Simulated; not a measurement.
Relaxation of CH₇BOS (11 atoms, charge 0, multiplicity 1), to a largest force component of 0.03 eV/Å in at most 50 steps.

All numbers below come from RKS PBE0-D4/6-31G* in the program.

```xyz
11
Properties=species:S:1:pos:R:3
B -0.025 -0.244 0.079
O -0.079 -0.630 1.413
H -0.989 -0.788 1.689
C 1.375 -0.060 -0.594
H 1.577 -0.950 -1.209
H 1.382 0.791 -1.283
H 2.197 0.038 0.123
H -1.054 -0.160 -0.542
S -0.168 2.653 1.166
H 1.159 2.858 1.087
H -0.009 1.521 1.931
```

Question: Where does it end, and by what steps?

Answer: The run ended unconverged. The force dipped under the threshold on the way, but the program's further checks kept it going. After 49 steps the energy has fallen by 0.135 eV; S9 moved furthest, 1.69 Å.

```csv
step,energy less start (eV),largest force component (eV/Å),accepted
0,0.0000,0.690,yes
2,-0.0689,0.249,yes
4,-0.0756,0.044,yes
6,-0.0861,0.332,yes
8,-0.0973,0.073,yes
10,-0.1020,0.065,yes
12,-0.1085,0.243,yes
14,-0.1132,0.097,yes
16,-0.1159,0.082,yes
18,-0.1172,0.095,yes
20,-0.1182,0.118,yes
22,-0.1194,0.131,yes
24,-0.1210,0.174,yes
26,-0.1234,0.135,yes
28,-0.1262,0.123,yes
30,-0.1181,0.247,no
32,-0.1287,0.058,yes
34,-0.1300,0.107,yes
36,-0.1312,0.116,yes
38,-0.1325,0.043,yes
40,-0.1254,0.274,no
42,-0.1333,0.081,yes
44,-0.1340,0.065,yes
46,-0.1337,0.183,no
48,-0.1342,0.156,no
49,-0.1352,0.031,yes
```

```xyz
11
Properties=species:S:1:pos:R:3
B -0.062 -0.637 -0.108
O -0.555 -0.010 0.999
H -1.393 -0.388 1.295
C 1.288 -0.147 -0.722
H 1.996 -0.983 -0.805
H 1.128 0.202 -1.752
H 1.763 0.659 -0.152
H -0.696 -1.550 -0.580
S 0.995 2.743 2.383
H 0.532 3.503 1.373
H 0.370 1.635 1.930
```

Run time: 110 s on 1 thread of Intel(R) Xeon(R) 6975P-C (Granite Rapids), on a shared host, peak memory 0.18 GiB.
